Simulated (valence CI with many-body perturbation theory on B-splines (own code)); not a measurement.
The numbers below are computed, except where a source is named.
## Hyperfine factors and g values of Fm⁹³⁺

Method: configuration interaction combined with many-body perturbation theory (CI+MBPT): five valence electrons over a frozen Dirac-Fock core [He], a basis of 11 s, 11 p, 10 d, 8 f, 5 g, 2 h functions for each j, with the one-electron correlation potential Σ1, the two-electron term Σ2, the three-electron term Σ3, Breit, model QED; selected CI, second order for the rest, scaled by the run's own slope (own B-spline code, finite nucleus).

The last digits are not significant, and no measured levels were compared; by estimate large intervals hold to a few tenths of a per cent, small ones and those within an open d or f shell to about a per cent. Among the levels kept, up to 7700 cm⁻¹ of a level comes from second order outside the variational space, and about a tenth of that is noise between levels of different J, which matters for small intervals.

A/g_I is the dipole constant over the nuclear g factor μ/I (μ in nuclear magnetons, uniformly magnetised nucleus), B/Q the quadrupole constant per barn. Both hold the static response of the core; the bare values leave it out. Large factors of s and p1/2 electrons are usually good to 5 to 10 %; those of open d and f shells near neutrality can be off by tens of per cent, and small factors of p3/2, d and f electrons come from cancelling terms and can be off by a factor of two or in sign, in half-filled shells by more. B is blank for J = 1/2, where it vanishes, and for nearly pure S terms. Energies count from the lowest level.

Levels are named by their leading jj configuration (3d3/2^4 stands for four electrons in 3d with j = 3/2), which in mixed levels can hold well under half, so a name can repeat and another be missing. Letters in brackets count levels of one name in rising energy.

```tsv
Level	E (eV)	g	A/g_I (MHz)	A/g_I bare	B/Q (MHz/b)	B/Q bare
(2s^2 2p1/2^2 2p3/2) J=3/2	0	1.271	2250000	2290000	4720000	4730000
(2s^2 2p1/2 2p3/2^2) J=3/2	6020	1.407	-5730000	-5660000	119000	120000
(2s^2 2p1/2 2p3/2^2) J=5/2	6038	1.125	1.03e+07	1.03e+07	-9660	-9680
(2s^2 2p1/2 2p3/2^2) J=1/2	6129	0.562	4.23e+07	4.22e+07		
(2s 2p1/2^2 2p3/2^2) J=5/2	6592	1.398	2.49e+07	2.47e+07	284000	284000
(2s 2p1/2^2 2p3/2^2) J=1/2	6759	1.916	1.15e+08	1.14e+08		
(2s 2p1/2^2 2p3/2^2) J=3/2	6761	1.139	-2.04e+07	-2.01e+07	-241000	-241000
(2s^2 2p3/2^3) J=3/2	12179	1.262	2290000	2330000	-4870000	-4870000
(2s 2p1/2 2p3/2^3) J=3/2 [a]	12667	1.567	2.47e+07	2.45e+07	-3720000	-3720000
(2s 2p1/2 2p3/2^3) J=5/2	12709	1.248	3.30e+07	3.28e+07	-5080000	-5080000
(2s 2p1/2 2p3/2^3) J=1/2	12829	1.301	-4.91e+07	-4.85e+07		
(2s 2p1/2 2p3/2^3) J=3/2 [b]	12829	0.956	237000	401000	-1800000	-1800000
(2p1/2^2 2p3/2^3) J=3/2	13462	1.266	2160000	2260000	-4770000	-4770000
(2s^2 2p1/2^2 3s) J=1/2	15722	1.964	3.33e+07	3.31e+07		
(2s^2 2p1/2^2 3p1/2) J=1/2	15897	0.622	1.29e+07	1.29e+07		
(2s^2 2p1/2^2 3p3/2) J=3/2	17688	1.305	695000	713000	1530000	1530000
(2s^2 2p1/2^2 3d3/2) J=3/2	17815	0.769	397000	397000	281000	283000
(2s^2 2p1/2^2 3d5/2) J=5/2	18222	1.174	133000	133000	272000	273000
(2s 2p3/2^4) J=1/2	18903	1.877	1.16e+08	1.15e+08		
(2p1/2 2p3/2^4) J=1/2	19540	0.561	4.26e+07	4.24e+07		
(2s^2 2p1/2 2p3/2 3s) J=3/2 [a]	21782	1.625	4260000	4240000	3120000	3120000
(2s^2 2p1/2 2p3/2 3s) J=1/2	21797	1.267	-2.15e+07	-2.13e+07		
(2s^2 2p1/2 2p3/2 3s) J=5/2	21797	1.266	1.66e+07	1.65e+07	4700000	4710000
(2s^2 2p1/2 2p3/2 3s) J=3/2 [b]	21810	0.907	9840000	9890000	2650000	2650000
(2s^2 2p1/2 2p3/2 3p1/2) J=1/2	21950	1.710	-1.47e+07	-1.46e+07		
(2s^2 2p1/2 2p3/2 3p1/2) J=3/2 [a]	21955	1.089	7830000	7850000	936000	937000
(2s^2 2p1/2 2p3/2 3p1/2) J=5/2	21964	1.000	1.25e+07	1.25e+07	4690000	4690000
(2s^2 2p1/2 2p3/2 3p1/2) J=3/2 [b]	22048	1.265	3570000	3610000	4760000	4770000
(2s 2p1/2^2 2p3/2 3s) J=5/2	22296	1.540	3.12e+07	3.10e+07	4760000	4770000
(2s 2p1/2^2 2p3/2 3s) J=3/2 [a]	22344	1.369	3.48e+07	3.46e+07	2480000	2480000
(2s 2p1/2^2 2p3/2 3s) J=1/2	22446	0.812	-4.60e+07	-4.55e+07		
(2s 2p1/2^2 2p3/2 3s) J=3/2 [b]	22465	1.346	-1.11e+07	-1.09e+07	3420000	3430000
(2s 2p1/2^2 2p3/2 3p1/2) J=5/2	22481	1.274	2.71e+07	2.69e+07	4720000	4720000
(2s 2p1/2^2 2p3/2 3p1/2) J=3/2 [a]	22485	1.598	3.45e+07	3.43e+07	3280000	3280000
(2s 2p1/2^2 2p3/2 3p1/2) J=1/2	22618	1.255	-3.92e+07	-3.87e+07		
(2s 2p1/2^2 2p3/2 3p1/2) J=3/2 [b]	22619	0.940	-1.35e+07	-1.33e+07	2580000	2590000
(2s^2 2p1/2^2 4s) J=1/2	23109	1.980	1.35e+07	1.34e+07		
(2s^2 2p1/2^2 4p1/2) J=1/2	23177	0.642	5320000	5310000		
(2s^2 2p1/2 2p3/2 3p3/2) J=5/2 [a]	23731	1.387	-4250000	-4210000	5210000	5220000
(2s^2 2p1/2 2p3/2 3p3/2) J=1/2 [a]	23736	1.538	-1.22e+07	-1.21e+07
```

The calculation behind this took 2.2 min (wall time) on one thread of Arm Neoverse V1. The host was shared with other jobs, which can slow a run.
